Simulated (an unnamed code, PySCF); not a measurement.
This unnamed-code input computes a CCSD(T)/cc-pVDZ energy:

Unnamed-code input:
```yaml
crystal:
  periodic: [false, false, false]
  atoms:
    - {symbol: N, position_ang: [-0.00000000, -0.00000000, -0.61062679]}
    - {symbol: O, position_ang: [0.00000000, 0.00000000, 0.53429844]}
basis:
  gaussian:
    orbitals: cc-pVDZ
magnetization: {spin_polarized: true, initial_magnetization: 1}
correlation: {method: ccsd_t, electrons: outside_noble_gas}
```

### Question
Write the same calculation for PySCF and say what it gives.

### Answer

```python
from pyscf import gto, scf, mp, cc as ccmod

mol = gto.M(
    atom='''
    N    -0.00000000   -0.00000000   -0.61062679
    O     0.00000000    0.00000000    0.53429844
    ''',
    basis='cc-pvdz',
    charge=0,
    spin=1,
    symmetry='C2v',
    verbose=4,
)

mf = scf.UHF(mol)
mf.conv_tol = 1e-10
mf.max_cycle = 100
mf.kernel()
mp2 = mp.MP2(mf, frozen=2).run()
cc = ccmod.CCSD(mf, frozen=2)
cc.max_cycle = 100
cc.kernel()
et = cc.ccsd_t()
print(f'E(CCSD(T)) = {cc.e_tot + et:.9f}')
```
It gives -129.59758 Eh, and the unnamed code -129.59758 Eh, a difference of 0.00 mEh, from the treatment of integrals.
